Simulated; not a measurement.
Values are calculated unless marked as measured or tabulated.
Problem. Isoelectronic series with 4 electrons, each ion in its NIST ground configuration. Level of theory: non-relativistic Kohn-Sham, PBE, spin-polarised, spherical densities, point nucleus (a radial shooting solver on a logarithmic mesh with Libxc functionals). Total energies (hartree) and screening constants sigma, defined by e = -(Z - sigma)^2 / (2 n^2) hartree (* marks an orbital that is empty in some or all of the ions):

| ion | configuration | E (hartree) | 3s* | 2p* | 2s | 1s |
|---|---|---|---|---|---|---|
| Se30+ | [He] 2s2 | -1392.26205 | 2.971 | 2.776 | 2.431 | 1.266 |
| Sn46+ | [He] 2s2 | -3047.01044 | 2.962 | 2.768 | 2.425 | 1.267 |
| Ce54+ | [He] 2s2 | -4114.3847 | 2.959 | 2.766 | 2.424 | 1.267 |
| Dy62+ | [He] 2s2 | -5341.7590 | 2.957 | 2.764 | 2.422 | 1.267 |
| W70+ | [He] 2s2 | -6729.1334 | 2.955 | 2.763 | 2.421 | 1.267 |
| Pb78+ | [He] 2s2 | -8276.5077 | 2.954 | 2.762 | 2.421 | 1.268 |
| Th86+ | [He] 2s2 | -9983.8821 | 2.953 | 2.761 | 2.420 | 1.268 |
| Cf94+ | [He] 2s2 | -11851.2564 | 2.952 | 2.760 | 2.420 | 1.268 |
| Sg102+ | [He] 2s2 | -13878.6308 | 2.951 | 2.759 | 2.419 | 1.268 |

Estimate the row of Mo38+ ([He] 2s2).

Solution. E (hartree) -2139.63621; 3s* 2.965; 2p* 2.771; 2s 2.427; 1s 1.266.

Timing: 10 timed runs behind this took 0.04 to 0.05 s of wall time each (median 0.05 s), on one thread (processor not recorded).
